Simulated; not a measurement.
Reactions of ClH2NOSW, SMILES `[NH2][W](=[O])(=[S])[Cl]`.

Computed with an electronic-structure code on PBE0-D4/def2-TZVP structures; ΔE is electronic, products minus reactants. CCSD(T)/CBS adds triple-zeta CCSD(T) − MP2 to the extrapolated MP2 energy (def2 sets, frozen cores). This one scheme is used for every species. def2 core potentials past Kr. For W outer-core shells are correlated without core-valence functions, which leaves a few kJ/mol of doubt a bond. One conformer a species, not always the lowest.

Q: Order these by ΔE at CCSD(T)/CBS, lowest first. (An estimate is asked.)
A. `[NH2][W](=[O])(=[S])[Cl]` + `C[SiH2]C(=N)N` → `[CH3][W]([NH2])(=[O])=[S]` + `N=C(N)[SiH2]Cl`
B. `[NH2][W](=[O])(=[S])[Cl]` + H–F → `[O]=[W]([F])(=[S])[Cl]` + NH₃
C. `[NH2][W](=[O])(=[S])[Cl]` + CH₄ → `[CH3][W](=[O])(=[S])[Cl]` + NH₃
D. `[NH2][W](=[O])(=[S])[Cl]` + H₂O → `[NH2][W](=[O])([OH])=[S]` + HCl
E. `[NH2][W](=[O])(=[S])[Cl]` + CH₃OH → `C[O][W]([NH2])(=[O])=[S]` + HCl
F. `[NH2][W](=[O])(=[S])[Cl]` + CH₄ → `[CH3][W]([NH2])(=[O])=[S]` + HCl

A: B (-22.9 kJ/mol), E (+21.5 kJ/mol), A (+29.9 kJ/mol), D (+39.5 kJ/mol), C (+91.2 kJ/mol), F (+135.5 kJ/mol).

Largest T1 diagnostic: 0.023, for `[CH3][W](=[O])(=[S])[Cl]`.

Wall-clock times of runs on species here: PBE0-D4/def2-TZVP vibrational analysis (12 runs), 0.8 s to 2.4 min each. They ran on 2 to 4 threads of various AMD EPYC and Arm Neoverse processors (where recorded), plus one NVIDIA H100 GPU for one of the runs. Some shared hosts and GPUs; development build.
